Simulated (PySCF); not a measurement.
**Simulated absorption spectrum**

Cu(CNMe)(SMe), C3H6CuNS (singlet state).
SMILES: `C[N+]#[C-]->[Cu][S]C`

Method: PySCF 2.14.0, density-fitted response routines, TDDFT wB97X-D/def2-SVPD, vertical, gas phase, core orbitals frozen in the response. Geometry: PBE0-D3(BJ)/def2-SVP; no solvent, vibrations or thermal averaging.

Computed states:

```
state  E (eV)       f
   S1    3.50  0.0001
   S2    3.99   0.121
   S3    4.32   0.034
   S4    4.41   0.021
   S5    4.91   0.059
   S6    5.22  0.0011
   S7    5.22  0.0004
   S8    5.28  0.0034
   S9    5.34   0.070
  S10    5.38  0.0009
  S11    5.43  0.0065
  S12    5.44   0.011
  S13    5.55   0.015
  S14    5.65  0.0034
  S15    5.77  0.0001
```

Each state is given a Gaussian of 0.25 eV full width at half maximum, with ε(max) = 2.175×10⁸ f / Δν̃ (Δν̃ the width in cm⁻¹). The width is an assumption, not a result. The curve ends short of the highest state used, and states not computed would add to its high-energy end.

(1) Give the broadened spectrum and its maxima.

(2) On this curve, what absorbance would a 10⁻³ mol/L sample give at 355 nm over a 1 cm path?

(3) Does any computed singlet lie in the visible range?

(4) Coming from long wavelengths, where does ε first pass 100 L mol⁻¹ cm⁻¹?

Answers

(1) 
E (eV), ε (L mol⁻¹ cm⁻¹) and a bar:
```
     3.13          0 
     3.20          0 
     3.27          1 
     3.34          2 
     3.41          5 
     3.48          6 
     3.55          8 
     3.62         30 
     3.69        222 #
     3.76       1169 ###
     3.83       4006 #########
     3.90       8894 #####################
     3.97      12798 ##############################
     4.04      12015 ############################
     4.11       7739 ##################
     4.18       4571 ###########
     4.25       4386 ##########
     4.32       5317 ############
     4.40       4969 ############
     4.47       3277 ########
     4.54       1538 ####
     4.61        598 #
     4.68        668 ##
     4.75       1942 #####
     4.82       4299 ##########
     4.89       6210 ###############
     4.96       5831 ##############
     5.03       3690 #########
     5.10       2199 #####
     5.17       3011 #######
```

Maxima: 310 nm (3.99 eV), ε about 13000, made up of S2 (100%); 285 nm (4.35 eV), ε about 5400, made up of S3 (66%) and S4 (33%); 252 nm (4.91 eV), ε about 6400, made up of S5 (100%) (ε in L mol⁻¹ cm⁻¹; maxima over ε = 5, shares over 10%). At its high-energy end, 5.17 eV, the curve is still rising (ε about 3000, from S5 and S9).

(2) 355 nm is 3.493 eV, where ε is about 6.6 L mol⁻¹ cm⁻¹, so A = ε c l ≈ 0.0066 (Beer–Lambert, with the gas-phase spectrum and the assumed width).

(3) No computed singlet lies in the visible range (380 to 750 nm); the lowest, at 354 nm, stands 0.24 eV above its violet end (3.26 eV).

(4) At about 339 nm (3.66 eV), 0.16 eV above S1.

Time and hardware: the TDDFT wB97X-D/def2-SVPD run behind this (12 atoms in its input) took 55 s on one thread of Arm Neoverse V1, with a peak memory of 0.92 GiB. The host was shared, so the time is rough.
